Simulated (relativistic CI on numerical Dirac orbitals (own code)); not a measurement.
One change at a time: Og⁵¹⁺

Base calculation: Dirac-Coulomb-Breit CI, orbitals from a KLI potential per configuration, model QED, unscaled Slater integrals.

Configuration list (outside the closed core [Kr] 4d10): 4f14 5s2 5p5, 4f14 5s2 5p4 5d, 4f14 5s 5p6, 4f14 5s2 5p4 5f, 4f14 5s 5p5 5d, 4f14 5s2 5p4 5g, 4f14 5s 5p5 5f, 4f14 5s2 5p3 5d 5f, 4f14 5s2 5p4 6s, 4f14 5s 5p5 5g, 4f13 5s2 5p6, 4f14 5s 5p4 5d2. Double excitations out of closed p, d and f shells are left out; levels of such configurations are missing from the list, as are those of other unlisted configurations, and high levels can miss mixing partners.

The lowest level and the first level of each name with at least 55 % of one term (blank where a level has no safe partner in the second run):

```csv
Level,Base (eV),Shift (eV)
4f14 5s2 5p5 2P°_3/2,0.000,0.000
4f14 5s2 5p4 5d 2D_3/2,196.316,-0.434
4f14 5s2 5p4 5d 4F_9/2,242.973,+0.810
4f14 5s2 5p4 5d 2P_1/2,247.869,+0.403
4f14 5s2 5p4 5d 2D_5/2,256.022,-0.470
4f14 5s2 5p5 2P°_1/2,380.216,+0.251
4f14 5s2 5p4 5f 4D°_1/2,488.184,+0.096
4f14 5s2 5p4 5f 4G°_11/2,502.793,+0.283
4f14 5s2 5p4 5f 2F°_7/2,510.949,-0.601
4f14 5s 5p6 2S_1/2,511.172,+1.401
4f14 5s2 5p4 5d 4D_1/2,558.185,+1.623
4f14 5s2 5p4 5d 2G_7/2,566.848,+0.772
4f14 5s2 5p4 6s 4P_5/2,611.290,+0.176
4f14 5s2 5p4 6s 2S_1/2,622.220,-0.939
```

At this charge energies of transitions that change n are usually good to better than 1 %, and those within a shell (Δn = 0) to a few per cent.

**Question.** One thing was changed in a second run, which moved the levels as shown. Which?
A. configuration mixing switched off
B. valence Slater integrals scaled by 0.9
C. only the first 3 configurations
D. QED terms removed
E. Breit term removed

**Answer.** B. Valence Slater integrals scaled by 0.9. Scaling acts on the splittings between terms and on the mixing, and leaves the fine structure of pure LS terms nearly alone; in jj coupling it moves the levels of one term differently.

LS names give the leading component of a level, which can be under half, so a name can repeat, a term be missing and a line seem to break the LS rules.

Time and hardware: of two timed runs behind this, the shorter needed 0.76 s of wall time and the longer 0.77 s, on one thread of Intel Xeon 6975P-C (Granite Rapids). The hosts were shared with other jobs.
